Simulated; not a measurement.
Fm C, 1 electrons, occupied as 1s1.

Calculated with a radial shooting solver on a logarithmic mesh with Libxc functionals: scalar-relativistic Kohn-Sham, PBE, spin-polarised, spherical densities, finite nucleus; open shells are filled with parallel spins first (spin-orbit coupling, left out, can overturn this in heavy ions); Fermi nuclear charge, rms radius 5.89 fm (estimated from 0.836 A^(1/3) + 0.57 fm).

Energy parts (eV):
part                      energy
total                 -161177.36
kinetic                233050.52
electron-nucleus      -394212.46
Hartree                  1107.70
exchange-correlation    -1123.12

Orbitals (lengths in bohr, moments of r in powers of bohr; r(max) is where P^2 peaks):
orbital  occ.  eigenvalue (eV)    r(max)  <1/r>       <r^4>      <r^2>
1s up       1        -160368.1  0.006867  145.0   1.183e-07  0.0002007
2s up       0        -41568.01   0.04081  35.91  0.00001312   0.002745
2p up       0        -36276.19   0.03518  28.54  0.00001204   0.002478

The highest occupied level is 1s up at -160368 eV. The density falls to 0.001 e/bohr^3 at r = 0.09 bohr. Spin moment in Bohr magnetons: 1. For comparison, the ionisation energy in NIST's Atomic Spectra Database is 160808 eV (theoretical). In exact Kohn-Sham theory the highest level is minus the ionisation energy, but local and semilocal functionals leave it too shallow, through self-interaction and a potential that decays too fast; potentials with the right tail come closer. The electron density at the nucleus is 5.725e+06 e/bohr^3 (large components only). The spin density at the nucleus is 5725226 e/bohr^3 (1s 5725226). Summed over all electrons, <r^2> = 0.0002007 bohr^2, which gives a Langevin (diamagnetic) susceptibility term of -0.000159 x 10^-6 cm^3/mol.

Time and hardware: the run behind this needed 0.04 s (wall time) on one thread (processor not recorded).
